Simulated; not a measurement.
Gd V, configuration [Xe] 4f5 6s1 (not the ground configuration).

All-electron calculation, Dirac Kohn-Sham, LDA (Slater exchange, Perdew-Zunger correlation), spin-unpolarised, spherical densities, finite nucleus; open shells are shared between the two j in proportion to 2j + 1; Fermi nuclear charge, rms radius 5.1569 fm. Program: a radial shooting solver on a logarithmic mesh with Libxc functionals.

Energy parts (hartree):
| part | energy |
|---|---|
| total | -11267.6587 |
| kinetic | 12283.3674 |
| electron-nucleus | -27558.1837 |
| Hartree | 4247.0433 |
| exchange-correlation | -239.8858 |

Orbitals (lengths in bohr, moments of r in powers of bohr):
orbital     occ.  eigenvalue (hartree)      <r^4>  small-component weight
1s1/2          2             -1839.442  1.144e-06                5.68e-02
2s1/2          2             -305.4810  0.0001814                1.25e-02
2p1/2          2             -290.3099  0.0001121                1.26e-02
2p3/2          4             -264.7745  0.0001472                1.17e-02
3s1/2          2             -69.50502   0.007061                3.96e-03
3p1/2          2             -62.91044   0.006413                3.91e-03
3p3/2          4             -57.67615   0.007860                3.65e-03
3d3/2          4             -46.23366   0.005688                3.54e-03
3d5/2          6             -45.09278   0.006058                3.46e-03
4s1/2          2             -15.73827     0.1704                1.28e-03
4p1/2          2             -13.16449     0.1924                1.21e-03
4p3/2          4             -11.97698     0.2348                1.11e-03
4d3/2          4              -7.71771     0.3240                9.55e-04
4d5/2          6              -7.50027     0.3448                9.31e-04
4f5/2    2.14286              -2.42766      1.114                6.09e-04
4f7/2    2.85714              -2.39505      1.156                6.01e-04
5s1/2          2              -3.62848      4.618                3.12e-04
5p1/2          2              -2.85353      6.732                2.63e-04
5p3/2          4              -2.65261      8.236                2.41e-04
6s1/2          1              -1.28612      96.94                8.27e-05

The highest occupied level is 6s1/2 at -34.997 eV. The density falls to 0.001 e/bohr^3 at r = 3.84 bohr. The electron density at the nucleus is 6.261e+05 e/bohr^3. Summed over all electrons, <r^2> = 38.10 bohr^2, which gives a Langevin (diamagnetic) susceptibility term of -30.2 x 10^-6 cm^3/mol.

The run behind this needed 0.13 s of wall time on one thread (processor not recorded).
